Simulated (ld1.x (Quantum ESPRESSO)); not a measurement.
# LDA (PZ) TM dataset for magnesium (Mg), scalar-relativistic all-electron reference.

- Element: magnesium
- Generator: ld1.x (Quantum ESPRESSO) 7.5
- Type: norm-conserving Troullier–Martins (Kleinman–Bylander form)
- Functional: LDA (PZ)
- Relativity: scalar-relativistic
- Frozen core: [He]
- Valence charge: 10
- Reference configuration: 2s2 2p6 3s1.5 3p0 (charge +0.5)
- Partial waves: 2p (bound): rc 0.95 bohr; 3d channel at -0.15 Ry: rc 0.85 bohr; 2s (bound): rc 0.85 bohr
- Local potential: the s channel
- Core correction: none

Occupied shells without a wave of their own: 3s. They enter only through the test configuration that unscreens the potential.

All-electron outer shells of the reference configuration (LDA (PZ), scalar-relativistic, ld1.x):

```json
{"shell": "2s", "level (eV)": "-83.57", "outermost node (bohr)": "0.18", "outermost maximum (bohr)": "0.55"}
{"shell": "2p", "level (eV)": "-50.99", "outermost node (bohr)": "–", "outermost maximum (bohr)": "0.48"}
{"shell": "3s", "level (eV)": "-8.03", "outermost node (bohr)": "0.90", "outermost maximum (bohr)": "2.44"}
{"shell": "3p", "level (eV)": "-4.12", "outermost node (bohr)": "0.95", "outermost maximum (bohr)": "3.13"}
```

(1) Estimate the cutoffs (Ry, on a coarse ladder) from which the occupation-weighted sum of valence levels, in a spherical-Bessel basis at the reference potential, stays within 10 and 1 mRy of its value at 400 Ry.

(2) Does the potential have ghost states?

(3) Tests: 2s2 2p6 3s2 3p0; 2s2 2p6 3s1 3p0; 2s2 2p6 3s0 3p0; 2s2 2p5 3s2 3p0; 2s2 2p6 3s0 3p2; 2s2 2p6 3s1 3p1; 2s1 2p6 3s2 3p0. Which has the largest error in its energy relative to the reference configuration, and how large is it?

## Answers

(1) 180 Ry and 300 Ry.

(2) No extra level below or beside the all-electron valence levels (p, d, s, f tested).

(3) 2s2 2p5 3s2 3p0, with +235 meV (all-electron minus pseudo) on +55.45 eV.

The run behind this took 1.4 s on one thread (processor not recorded).
